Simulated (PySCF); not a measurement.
pent-1-en-4-yne (C5H6), SMILES C=CCC#C. Heavy atoms are numbered as in [CH:1]#[C:2][CH2:3][CH:4]=[CH2:5]. Hydrogens are named by the atom that carries them.

Coordinates come from a B3LYP-D3(BJ)/def2-SVP optimisation. One conformer was computed; it need not be the lowest.

Method: PBE/def2-TZVP (PySCF).

ESP charges are fitted to the potential on shells at 1.4 to 2.0 van der Waals radii. Atomic charges (e), one atom of each kind:

```
atom      meta-Löwdin    IAO  Mulliken  ESP fit
--------  -----------  -----  --------  -------
C1 (CH)         -0.23      ?     -0.16    -0.60
C2              -0.03  -0.02     -0.04     0.20
C3 (CH2)        -0.21  -0.28     -0.21    -0.28
C4 (CH)         -0.09  -0.12     -0.08     0.09
C5 (CH2)        -0.27      ?     -0.26    -0.58
H on C1          0.17      ?      0.16     0.34
H on C3          0.14   0.17      0.12     0.15
H on C4          0.12      ?      0.11     0.10
H on C5          0.12   0.15      0.11     0.22
```

Complete the blanks. (Estimate from the structure and the level; the computed values follow.)


- C1 (CH), IAO: -0.26
- C5 (CH2), IAO: -0.32
- H on C1, IAO: 0.20
- H on C4, IAO: 0.15

Give the Mayer and Wiberg (Löwdin basis) orders of the bonds. (The exact figures need the calculation; the answer reports its results.)


```tsv
bond	Mayer	Wiberg
C1–C2	2.70	2.96
C2–C3	1.15	1.29
C3–C4	1.00	1.20
C4–C5	1.96	2.19
```
